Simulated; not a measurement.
Reactions of CH9GeNSi, SMILES `C[N]([SiH3])[GeH3]`.

Computed with an electronic-structure code on PBE0-D4/def2-TZVP structures; ΔE is electronic, products minus reactants. CCSD(T)/CBS adds triple-zeta CCSD(T) − MP2 to the extrapolated MP2 energy (def2 sets, frozen cores). This one scheme is used for every species. DFT in def2-TZVPP. B3LYP here is the variant with VWN-RPA as its local correlation; programs differ in this. For Ge outer-core shells are correlated without core-valence functions, which leaves a few kJ/mol of doubt a bond. Scalar relativity is left out up to krypton. Each species was taken in one conformer, which may not be the lowest.

| reaction | CCSD(T)/CBS(def2) (kcal/mol) |
| --- | --- |
| `C[N]([SiH3])[GeH3]` + `C1=CN1` → `[GeH3][N]1C=C1` + `CN[SiH3]` | 5.9 |
| `C[N]([SiH3])[GeH3]` + `O[SiH](O)F` → `O[SiH](F)[O][GeH3]` + `CN[SiH3]` | -6.7 |
| `C[N]([SiH3])[GeH3]` + `OC(F)(F)F` → `FC(F)(F)[O][GeH3]` + `CN[SiH3]` | ? |
| `C[N]([SiH3])[GeH3]` + `OB1N[SiH2]1` → `[SiH3]OB1N[SiH2]1` + `C[NH][GeH3]` | -9.9 |

Question: Fill in the missing values. (An estimate is asked.)

Answer: Computed: `C[N]([SiH3])[GeH3]` + `OC(F)(F)F` → `FC(F)(F)[O][GeH3]` + `CN[SiH3]`: -5.3 kcal/mol.

Largest T1 diagnostic: 0.013, for `OB1N[SiH2]1`.

Wall times of runs on species here (6 to 13 atoms): PBE0-D4/def2-TZVPP single point (11 runs), 0.85 to 20 s each; PBE0-D4/def2-TZVP vibrational analysis (10 runs), 23 s to 9.5 min each. They ran on 2 to 4 threads of various AMD EPYC, Arm Neoverse and Intel Xeon processors (where recorded). Some hosts were shared with other jobs. The program was a development build.
